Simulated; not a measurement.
All-electron atom: Np+ in [Rn] 5f4 6d1 7s1.

All-electron calculation, scalar-relativistic Kohn-Sham, SCAN, spin-unpolarised, spherical densities, finite nucleus; meta-GGA in the generalised Kohn-Sham scheme; Fermi nuclear charge, rms radius 5.7436 fm. Program: a radial shooting solver on a logarithmic mesh with Libxc functionals.

Energy parts (hartree):
| part | energy |
|---|---|
| total | -28752.3490 |
| kinetic | 33923.6720 |
| electron-nucleus | -72854.5128 |
| Hartree | 10660.8325 |
| exchange-correlation | -482.3407 |

Orbitals (lengths in bohr, moments of r in powers of bohr; <r^-3> diverges for s and p1/2):
| orbital | occ. | eigenvalue (hartree) | <r> | <r^-3> | <r^2> | <r^4> |
|---|---|---|---|---|---|---|
| 1s | 2 | -4379.026 | 0.01344 | - | 0.0002540 | 1.852e-07 |
| 2s | 2 | -823.7888 | 0.05637 | - | 0.003786 | 0.00002518 |
| 2p | 6 | -682.1297 | 0.05268 | 49770 | 0.003404 | 0.00002318 |
| 3s | 2 | -209.5515 | 0.1454 | - | 0.02423 | 0.0008862 |
| 3p | 6 | -170.1657 | 0.1499 | 12130 | 0.02610 | 0.001067 |
| 3d | 10 | -136.3718 | 0.1366 | 1332 | 0.02179 | 0.0008274 |
| 4s | 2 | -54.26457 | 0.3146 | - | 0.1116 | 0.01779 |
| 4p | 6 | -41.35528 | 0.3390 | 3208 | 0.1304 | 0.02479 |
| 4d | 10 | -28.46867 | 0.3519 | 322.4 | 0.1424 | 0.03118 |
| 4f | 14 | -14.93084 | 0.3474 | 72.21 | 0.1412 | 0.03544 |
| 5s | 2 | -12.34192 | 0.6539 | - | 0.4775 | 0.3190 |
| 5p | 6 | -8.33956 | 0.7353 | 761.7 | 0.6064 | 0.5243 |
| 5d | 10 | -4.12674 | 0.8613 | 63.05 | 0.8422 | 1.071 |
| 6s | 2 | -2.07408 | 1.439 | - | 2.315 | 7.731 |
| 6p | 6 | -1.11774 | 1.784 | 120.7 | 3.585 | 19.33 |
| 5f | 4 | -0.37907 | 1.397 | 6.217 | 2.428 | 13.64 |
| 7s | 1 | -0.34895 | 3.660 | - | 15.01 | 332.4 |
| 6d | 1 | -0.28969 | 2.889 | 4.529 | 9.722 | 164.8 |

The highest occupied level is 6d at -7.883 eV. Summed over all electrons, <r^2> = 78.46 bohr^2, which gives a Langevin (diamagnetic) susceptibility term of -62.1 x 10^-6 cm^3/mol. For comparison, the ionisation energy in NIST's Atomic Spectra Database is 11.5 eV (semi-empirical). In exact Kohn-Sham theory the highest level is minus the ionisation energy, but local and semilocal functionals leave it too shallow, through self-interaction and a potential that decays too fast; potentials with the right tail come closer. The density falls to 0.001 e/bohr^3 at r = 4.73 bohr. The electron density at the nucleus is 7.463e+06 e/bohr^3 (large components only).

Beside tabulated values, note that spin-unpolarised runs miss the spin-polarisation part of the exchange energy of open shells, and scalar-relativistic runs lack spin-orbit coupling.

The calculation behind this took 0.22 s on one thread (processor not recorded).
